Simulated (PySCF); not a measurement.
**Computed properties of In(H)(F)2(AsH3) (AsF2H4In), SMILES [AsH3].[InH]([F])[F] (of its parts, which are bonded in the computed structure), neutral, multiplicity 1**

In(H)(F)2(AsH3) (AsF₂H₄In), SMILES [AsH3].[InH]([F])[F] (of its parts, which are bonded in the computed structure), neutral, multiplicity 1. Geometry optimised at B3LYP-D3(BJ)/def2-SVP. The structure was generated by enumeration; whether it is a known compound was not checked. The def2 effective core potentials stand for the cores of In; spin–orbit coupling is left out. One conformer was computed; it need not be the lowest. All values are computed for the isolated molecule unless a solvent is named; none is compared with measurement here.

**Structure.** All 18 harmonic modes at B3LYP-D3(BJ)/def2-SVP (PySCF) are real, so it is a minimum.

**Vibrations.** The strongest infrared lines (harmonic, unscaled, degenerate partners summed) lie at 421 cm⁻¹ (140 km/mol, H 94 %), 417 cm⁻¹ (105 km/mol, H 93 %), 1848 cm⁻¹ (96 km/mol, H 99 %). The softest mode is at 47 cm⁻¹ and the zero-point energy is 21.0 kcal/mol.

**Electronic structure.** CAM-B3LYP/def2-TZVP (PySCF) places the frontier levels at -10.07 and -0.28 eV, a gap of 9.79 eV, and gives a dipole moment of 4.48 D and a mean polarisability of 65.4 bohr³. PBE/def2-TZVP (PySCF) at the same geometry gives -7.36 and -2.13 eV, so its gap is 4.56 eV narrower. An orbital gap is neither the optical nor the fundamental gap.

**Excitations.** TDDFT-CAM-B3LYP/def2-SVPD (PySCF) has S1 at 6.79 eV (183 nm, f = 0.267, bright); the most intense of the 10 singlets computed lies at 6.96 eV (f = 0.31). T1 (TDA) is at 5.76 eV. TDDFT-PBE/def2-SVPD (PySCF) puts S1 at 5.57 eV. No vertical singlet excitation falls in the visible range (under 3.1 eV).
